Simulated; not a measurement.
Reactions of `C=C(F)[SiH](O)F`.

Program: an electronic-structure code. Geometries: PBE0-D4/def2-TZVP. ΔE: electronic, gas phase. CCSD(T)/CBS adds triple-zeta CCSD(T) − MP2 to the extrapolated MP2 energy (def2 sets, frozen cores). This one scheme is used for every species. DFT in def2-TZVPP. One conformer a species, not always the lowest.

```json
{"reaction": "`C=C(F)[SiH](O)F` + CH₃SH → `C=C(F)SC` + `O[SiH2]F`", "PBE0-D4 (eV)": "0.26", "ωB97M-V (eV)": "0.31", "ωB97X-V (eV)": "0.29", "PBE-D4 (eV)": "0.23"}
{"reaction": "`C=C(F)[SiH](O)F` → `C=C(F)F` + `O[SiH]`", "PBE0-D4 (eV)": "4.02", "ωB97M-V (eV)": "3.97", "ωB97X-V (eV)": "4.08", "PBE-D4 (eV)": "3.83"}
{"reaction": "`C=C(F)[SiH](O)F` + `CBO` → `CBO[SiH](O)F` + `C=CF`", "PBE0-D4 (eV)": "-1.12", "ωB97M-V (eV)": "-1.18", "ωB97X-V (eV)": "-1.18", "PBE-D4 (eV)": "-1.04"}
{"reaction": "`C=C(F)[SiH](O)F` → `O/C(=C\\F)[SiH2]F`", "PBE0-D4 (eV)": "1.74", "ωB97M-V (eV)": "1.84", "ωB97X-V (eV)": "1.78", "PBE-D4 (eV)": "1.67"}
{"reaction": "`C=C(F)[SiH](O)F` + H₂O → `C=C(F)[SiH](O)O` + H–F", "PBE0-D4 (eV)": "0.41", "ωB97M-V (eV)": "0.43", "ωB97X-V (eV)": "0.44", "PBE-D4 (eV)": "0.42"}
{"reaction": "`C=C(F)[SiH](O)F` + H₂S → `O[SiH](F)S` + `C=CF`", "PBE0-D4 (eV)": "-0.74", "ωB97M-V (eV)": "-0.70", "ωB97X-V (eV)": "-0.70", "PBE-D4 (eV)": "-0.72"}
{"reaction": "`C=C(F)[SiH](O)F` → `O=C([SiH3])C(F)F`", "PBE0-D4 (eV)": "3.52", "ωB97M-V (eV)": "3.64", "ωB97X-V (eV)": "3.48", "PBE-D4 (eV)": "3.37"}
{"reaction": "`C=C(F)[SiH](O)F` + `C=N` → `C=N[SiH](O)F` + `C=CF`", "PBE0-D4 (eV)": "-0.57", "ωB97M-V (eV)": "-0.58", "ωB97X-V (eV)": "-0.58", "PBE-D4 (eV)": "-0.52"}
```

(1) Give the CCSD(T)/CBS values in the same order. (An estimate is asked.)

Largest T1 diagnostic: 0.016, for `O[SiH]`.

Results:

(1) The program gave: 0.30, 4.16, -1.21, 1.88, 0.42, -0.71, 3.78, -0.58 eV.

Wall-clock times of runs on species here (2 to 12 atoms): PBE-D4/def2-TZVPP single point (18 runs), 0.2 to 6 s each; B97M-V/def2-TZVPP single point (15 runs), 0.45 to 15 s each; PBE0-D4/def2-TZVP relaxation (18 runs), 0.6 s to 6.6 min each; PBE0-D4/def2-TZVP vibrational analysis (15 runs), 0.8 s to 5.1 min each. They ran on 2 to 4 threads of various AMD EPYC, Arm Neoverse and Intel Xeon processors (where recorded). Some hosts were shared, and the program was a development build.
